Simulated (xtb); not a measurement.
Here is a job for xtb.
```
$ xtb mol.xyz --gfn 1 --uhf 1 --etemp 3000 --json

# file mol.xyz
14

C     -0.71538146     0.98031295    -1.11870904
C     -0.07272565    -0.12100881    -0.28002528
C      1.21599831    -0.61688840    -0.93010260
C     -1.04783651    -1.27394779    -0.05822117
S      0.35073758     0.58359512     1.35049168
H     -0.97990170     0.58957037    -2.10000213
H     -1.61741266     1.35117624    -0.63687632
H     -0.02730017     1.81269327    -1.24928387
H      1.68594925    -1.38061903    -0.31429069
H      0.99542825    -1.04397665    -1.90710378
H      1.91946493     0.20276865    -1.05917499
H     -1.31992205    -1.71598798    -1.01538196
H     -1.95251605    -0.92104190     0.43205937
H     -0.59591924    -2.04291254     0.56453612
```

Give the total energy (a free energy at this electronic temperature) at the level GFN1-xTB (xtb).

-16.9659 Eh

Estimate the dipole moment that GFN1-xTB returns for this input.

1.74 D

Estimate the Mulliken partial charges (not CM5) in atom order that GFN1-xTB returns for this input.

C1 -0.09, C2 0.10, C3 -0.09, C4 -0.09, S5 -0.13, H6 0.03, H7 0.04, H8 0.04, H9 0.04, H10 0.03, H11 0.04, H12 0.03, H13 0.04, H14 0.04
